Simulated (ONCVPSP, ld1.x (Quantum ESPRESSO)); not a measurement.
Hardness and transferability of assorted potentials

Generated with ld1.x 7.5 (TM, RRKJ, ultrasoft, PAW), atompaw 4.2 or ONCVPSP 4.0.1. The cutoff is in Ry: for ld1.x and atompaw files where the sum of valence levels is converged to 10 mRy in a Bessel basis, for ONCV files where the hardest occupied wave has 1 mHa per electron of residual kinetic energy. The error is the largest all-electron minus pseudo excitation energy over each file’s own test configurations (ionisations up to +4, promotions, holes and added fractions of an electron), all of which were solved. The labels leave out finer settings (local radius, basis sizes, second energies), which also bear on the numbers. Spin-polarised tests are not counted. The rows are a selection from randomly drawn settings: files with unsolved tests, undetermined cutoffs or missed reference levels are left out.

A true bound ghost makes a file unfit for plane-wave use even where its test errors are small: the radial tests pick states by their node count and pass the ghost by.

| element | potential | cutoff (Ry) | largest error (meV) | bound ghosts |
| --- | --- | --- | --- | --- |
| He | ONCV, PBE, scalar-relativistic, rc 0.60/0.55 (sp), local smoothed, core correction no, reference 1s1.5, qcut 12.2/13.4, projectors 1/2 | 124 | +2.7 | none |
| O | ONCV, LDA (Perdew-Zunger), scalar-relativistic, rc 0.65/1.15 (sp), local smoothed, core correction yes, reference 2s1.75 2p4.25, qcut 12.2/10.8, projectors 2/2 | 84 | +982 | s |
| Ga | ultrasoft, PBE, scalar-relativistic, rc 2.25/2.55/2.70 (spd), local smoothed, core correction no, reference 4s2 4p1 | 6 | +89 | none |
| Br | ONCV, PBE, fully relativistic, rc 0.75/0.90/0.95 (spd), local smoothed, core correction yes, reference 3s2 3p6 3d10 4s2 4p4, qcut 21/16.7/15, projectors 2/2/3 | 281 | +2.7 | none |
| Ag | ONCV, PBE, scalar-relativistic, rc 2.15/2.10/1.50 (spd), local smoothed, core correction yes, reference 4d10 5s1, qcut 2.9/3.3/11.6, projectors 2/2/2 | 72 | -653 | s |
| Ir | ONCV, PBE, fully relativistic, rc 1.55/2.10/1.50 (spd), local smoothed, core correction no, reference 5s2 5p6 5d7 6s1 6p1, qcut 7.8/5.5/5.4, projectors 2/2/2 | 52 | -4.4 | none |
| Po | ONCV, Wu-Cohen, scalar-relativistic, rc 1.40/1.65/1.95 (spd), local smoothed, core correction yes, reference 5s2 5p6 5d10 6s2 6p4, qcut 7.2/9.3/6.5, projectors 2/3/2 | 46 | -28 | none |
| Am | ONCV, PBE, scalar-relativistic, rc 2.20/3.20/2.20 (spd), local d, core correction yes, reference 6s2 6p6 6d1 7s1.75 7p0.25, qcut 6.3/5/8.5, projectors 2/2/0 | 26 | -9.5 | none |

(1) Fill in the row for Cl: ONCV, PBEsol, scalar-relativistic, rc 1.25/1.45/1.25 (spd), local smoothed, core correction yes, reference 3s2 3p5, qcut 6.7/5/9.1, projectors 2/2/2.

Results:

(1) cutoff 34 Ry, largest error +36 meV, bound ghosts: none.

Run times: 9 timed runs behind this took 1.4 to 7.9 s of wall time each (median 5.2 s), on one thread (processor not recorded).
